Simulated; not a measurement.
# Reading a saddle point

A first-order saddle point of C2H10SSi, closed shell, PBE0-D4/def2-TZVP, with one imaginary mode of 896i cm⁻¹:

| atom | x (Å) | y (Å) | z (Å) |
| --- | --- | --- | --- |
| Si1 | -0.6265 | -0.1221 | -0.4478 |
| C2 | 0.8485 | -1.3667 | 0.5311 |
| H3 | -0.4795 | -1.1639 | -1.5276 |
| H4 | -2.0251 | -0.3392 | -0.0156 |
| C5 | -0.0067 | 1.4340 | -1.2598 |
| H6 | 0.3478 | -0.2950 | 1.0533 |
| S7 | -0.4057 | 1.1787 | 1.7888 |
| H8 | 1.4005 | -1.3914 | 1.4783 |
| H9 | 1.5707 | -1.3053 | -0.2813 |
| H10 | 0.2455 | -2.2718 | 0.4659 |
| H11 | 0.0020 | 1.3199 | -2.3462 |
| H12 | 1.0139 | 1.6436 | -0.9274 |
| H13 | -0.6224 | 2.2865 | -0.9702 |
| H14 | -1.2629 | 0.3928 | 2.4585 |

Program: an electronic-structure code. Basis: def2-TZVPP and def2-QZVPP. Cores are frozen in the correlated methods. Extrapolation: Hartree–Fock as exp(−7.88 √X), correlation as X^−2.97.

(1) Which contacts change along the imaginary mode, and what lies on either side? (Judge from chemistry; the calculation decides.)

(2) Which side is lower, and how far does the saddle lie above each? (Judge from chemistry; the value comes from the calculation.)

The T1 diagnostic stays at or below 0.011.

Answers

(1) The calculation gives: The step is C₂H₈Si (C[SiH2]C) + H₂S → CH₆SSi ([CH3][SiH2][SH]) + CH₄, with the molecules in contact on both sides. Shortening one way: Si1–S7, C2–H6; lengthening the same way: Si1–C2, H6–S7.
| pair | one side (Å) | saddle (Å) | other side (Å) |
| --- | --- | --- | --- |
| Si1–S7 | 4.09 | 2.60 | 2.15 |
| C2–H6 | 4.88 | 1.29 | 1.09 |
| Si1–C2 | 1.87 | 2.16 | 4.03 |
| H6–S7 | 1.34 | 1.81 | 3.19 |

(2) The calculation gives: The side with Si1–S7, C2–H6 short is lower by 15.17 kcal/mol; the saddle lies 70.19 kcal/mol above it and 55.03 kcal/mol above the other (CCSD(T) at an estimated basis limit (MP2 extrapolated from triple and quadruple zeta, plus CCSD(T) − MP2 in triple zeta); electronic energies).

Labels in which every atom is bracketed show which atoms are joined, not bond orders.

For scale, one of the runs: CCSD(T)/def2-TZVPP, 286 basis functions, launched by `dft run in.yaml --threads 8 --pin off --events-out ev --progress --plain --max-ram 19148MiB`. Time: 91 s of wall clock on 8 CPU threads of an Arm Neoverse V2; the host was shared. Peak host memory: 8.3 GiB.
